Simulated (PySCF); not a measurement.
Species: Ag(PF3)(CN), CAgF3NP (singlet state).
Structure used (PBE0-D3(BJ)/def2-SVP), in Å, numbered top down from 1:
```xyz
7
CAgF3NP angstrom
Ag    -0.013    0.038   -0.902
P     -0.005   -0.062    1.428
F     -1.106    0.742    2.210
F      1.281    0.459    2.167
F     -0.158   -1.466    2.120
C     -0.002    0.123   -2.931
N      0.002    0.166   -4.094
```

The closed-shell ground state was solved at several levels (PySCF, density fitting, gas phase). Atoms past krypton carry effective core potentials; spin–orbit coupling is left out.

```
                          level  basis functions  total energy (Eh)  HOMO (eV)  LUMO (eV)  gap (eV)  dipole (D)
PBE0/pcSseg-1 (def2-TZVP on Ag)              149          -880.2474      -8.45      -2.42      6.03        7.83
            CAM-B3LYP/def2-SVPD              167          -880.2700      -9.98      -1.51      8.47        7.87
```

Estimate the row for wB97X-D/pcSseg-1 (def2-TZVP on Ag), a basis of 149 functions; the other rows only guide the guess.

Total energy -880.6960 Eh, HOMO -10.44 eV, LUMO -0.75 eV, gap 9.69 eV, dipole 7.93 D.

Over all these levels, which gives the widest orbital gap and which the narrowest?

wB97X-D/pcSseg-1 (def2-TZVP on Ag) (range-separated hybrid) has the widest, 9.69 eV, and PBE0/pcSseg-1 (def2-TZVP on Ag) (global hybrid, 25 % exact exchange) the narrowest, 6.03 eV. The two share the basis. From the narrowest to the widest the HOMO moves by -1.99 eV and the LUMO by +1.67 eV.

How far do the dipole and the HOMO energy spread over the levels?

The dipole runs from 7.83 to 7.93 D (mean 7.88 D) and the HOMO from -10.44 to -8.45 eV.

Note: wB97X-D ran without an empirical dispersion term, which enters the total energy and its gradient alone.

Wall time of the runs with 7 atoms in the input: PBE0/pcSseg-1 Ag:def2-TZVP NMR shielding, 10 s; wB97X-D/pcSseg-1 Ag:def2-TZVP NMR shielding, 14 s; TDDFT CAM-B3LYP/def2-SVPD, 84 s. They ran on one thread (processor not recorded). The times give a sense of scale, and aren't a controlled comparison.
